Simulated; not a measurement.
Problem. No55+, configuration [Kr] 4d10 4f1. Method: Dirac Kohn-Sham, exchange-only PBE, spin-unpolarised, spherical densities, finite nucleus; open shells fill j = l - 1/2 first; Fermi nuclear charge, rms radius 5.9 fm (estimated from 0.836 A^(1/3) + 0.57 fm); computed with a radial shooting solver on a logarithmic mesh with Libxc functionals. Some entries of the table are withheld. Estimate them.

| orbital | occ. | eigenvalue (hartree) | r(max) (bohr) | <r^2> (bohr^2) |
|---|---|---|---|---|
| 1s1/2 | 2 | -5597.259 | 0.006636 | 0.0001930 |
| 2s1/2 | 2 | -1172.690 | 0.04114 | 0.002789 |
| 2p1/2 | 2 | -1140.158 | (1) | (2) |
| 2p3/2 | 4 | -901.7525 | (3) | (4) |
| 3s1/2 | 2 | -380.7362 | 0.1167 | 0.01792 |
| 3p1/2 | 2 | -365.6866 | (5) | 0.01587 |
| 3p3/2 | 4 | -308.3740 | (6) | 0.02160 |
| 3d3/2 | 4 | (7) | 0.09686 | 0.01596 |
| 3d5/2 | 6 | (8) | 0.1020 | 0.01744 |
| 4s1/2 | 2 | -167.8142 | 0.2512 | 0.07407 |
| 4p1/2 | 2 | (9) | 0.2454 | 0.07183 |
| 4p3/2 | 4 | (10) | 0.2783 | 0.09063 |
| 4d3/2 | 4 | -132.0565 | 0.2620 | (11) |
| 4d5/2 | 6 | -128.6051 | 0.2705 | (12) |
| 4f5/2 | 1 | -115.9683 | 0.2170 | 0.07148 |
| 4f7/2 | 0 | -114.8760 | 0.2204 | 0.07345 |

Solution. 
(1) 2p1/2 r(max) (bohr): 0.02831
(2) 2p1/2 <r^2> (bohr^2): 0.001866
(3) 2p3/2 r(max) (bohr): 0.03864
(4) 2p3/2 <r^2> (bohr^2): 0.003018
(5) 3p1/2 r(max) (bohr): 0.1071
(6) 3p3/2 r(max) (bohr): 0.1270
(7) 3d3/2 eigenvalue (hartree): -285.1276
(8) 3d5/2 eigenvalue (hartree): -274.2551
(9) 4p1/2 eigenvalue (hartree): -160.8896
(10) 4p3/2 eigenvalue (hartree): -142.6435
(11) 4d3/2 <r^2> (bohr^2): 0.08397
(12) 4d5/2 <r^2> (bohr^2): 0.08899

The calculation behind this took 0.11 s of wall time on one thread (processor not recorded).
